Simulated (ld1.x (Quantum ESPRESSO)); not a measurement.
## Pseudopotential generation for boron: TM, LDA (PZ), non-relativistic.

Input for ld1.x (Quantum ESPRESSO) 7.5:

```
&input
   title='B', zed=5., rel=0, dft='PZ', iswitch=3,
   config='[He] 2s1.75 2p1.25 3d-2',
   nld=3, rlderiv=4.35, eminld=-15.0, emaxld=5.0, deld=0.04
 /
 &inputp
   pseudotype=2, tm=.true., lloc=-1, rcloc=1.70,
   nlcc=.false.,
   file_pseudopw='B.UPF', file_wfcaegen='ae.wfc', file_wfcncgen='nc.wfc', file_beta='beta', file_chi='chi'
 /
3
1S  1  0   2.00   0.00  0.40  0.40  0.0
2P  2  1   1.25   0.00  4.00  4.00  0.0
3D  3  2  -2.00   0.05  3.75  3.75  0.0
 &test
   configts(1)='1s2 2s1.75 2p1.25'
 /
```

Command:

```bash
ld1.x < B.in > B.out
```

Output (shortened: banner, matrices, multipoles, cross overlaps and the repeated all-electron block are left out):

```
Program LD1 v.7.5
     --------------------------- All-electron run ----------------------------

     B

     atomic number is  5.00
     dft =PZ   lsd =0 sic =0 latt =0  beta=0.20 tr2=1.0E-14
     Exchange-correlation= PZ
                           (   1   1   0   0   0   0   0)
     mesh =1059 r(mesh) = 101.04461 a.u. xmin = -7.00 dx = 0.01250
     1 Ry =  13.60569312 eV

     n l     nl                  e(Ry)          e(Ha)          e(eV)
     1 0     1S 1( 2.00)       -13.1475        -6.5738      -178.8814
     2 0     2S 1( 1.75)        -0.6989        -0.3495        -9.5092
     2 1     2P 1( 1.25)        -0.2820        -0.1410        -3.8374

     final scf error:  5.7E-15 reached in  25 iterations

     Etot =     -48.582242 Ry,     -24.291121 Ha,    -660.995075 eV

     Ekin =      48.217041 Ry,      24.108521 Ha,     656.026267 eV
     Encl =    -112.706989 Ry,     -56.353495 Ha,   -1533.456711 eV
     Eh   =      22.930839 Ry,      11.465420 Ha,     311.989965 eV
     Exc  =      -7.023133 Ry,      -3.511567 Ha,     -95.554595 eV

     normalization and overlap integrals

     s(1S/1S) =  1.000000  <r> =   0.3322  <r2> =    0.1500  r(max) =   0.2129
     s(2S/2S) =  1.000000  <r> =   1.9621  <r2> =    4.6533  r(max) =   1.5152
     s(2P/2P) =  1.000000  <r> =   2.2768  <r2> =    6.7213  r(max) =   1.5536

     ------------------------ End of All-electron run ------------------------

     --------------------- Generating NC pseudopotential ---------------------

      Generating local potential from pseudized AE potential:
      Matching radius rcloc =   1.7000

      Local pseudo, rcloc= 1.717 Estimated cut-off energy=     8.10 Ry

      Wfc   1S  rcut= 0.403  Using Troullier-Martins method

      Wfc   2P  rcut= 4.017  Using Troullier-Martins method

      Wfc   3D  rcut= 3.727  Using Troullier-Martins method

       Warning: n=1, l=0 expected 0 nodes, found 1
       Setting wfc to zero for this iteration
       (This warning will only be printed once per wavefunction)

     ------------------- End of pseudopotential generation -------------------

     Computing logarithmic derivative in   4.35721
     Computing logarithmic derivative in   4.35721
     Computing the partial wave expansion
     R is outside the sphere for l=    0 j= 0.00
     R is outside the sphere for l=    1 j= 0.00
     R is outside the sphere for l=    2 j= 0.00

     ---------------------- Testing the pseudopotential ----------------------

     B

     atomic number is  5.00   valence charge is  5.00
     dft =PZ   lsd =0 sic =0 latt =0  beta=0.20 tr2=1.0E-14
     mesh =1059 r(mesh) = 101.04461 xmin = -7.00 dx = 0.01250

     n l     nl             e AE (Ry)        e PS (Ry)    De AE-PS (Ry)
     1 0     1S   1( 2.00)      -13.14754      -13.14754       -0.00000
     2 0     2S   1( 1.75)       -0.69891       -0.55270       -0.14621  !
     2 1     2P   1( 1.25)       -0.28205       -0.28205       -0.00000

     eps = 1.9E-15  iter = 14

     Etot =     -48.582242 Ry,     -24.291121 Ha,    -660.995075 eV
     Etotps =   -46.806708 Ry,     -23.403354 Ha,    -636.837700 eV

     Ekin =      42.423370 Ry,      21.211685 Ha,     577.199356 eV
     Encl =     -47.838140 Ry,     -23.919070 Ha,    -650.871053 eV
     Ehrt =      21.300839 Ry,      10.650420 Ha,     289.812680 eV
     Ecxc =      -6.679640 Ry,      -3.339820 Ha,     -90.881131 eV
     Epseu=     -56.013137 Ry,     -28.006569 Ha,    -762.097553 eV

     ---------------------- End of pseudopotential test ----------------------
```

Generation and configuration tests took about 1.8 s on one core of a shared server CPU.
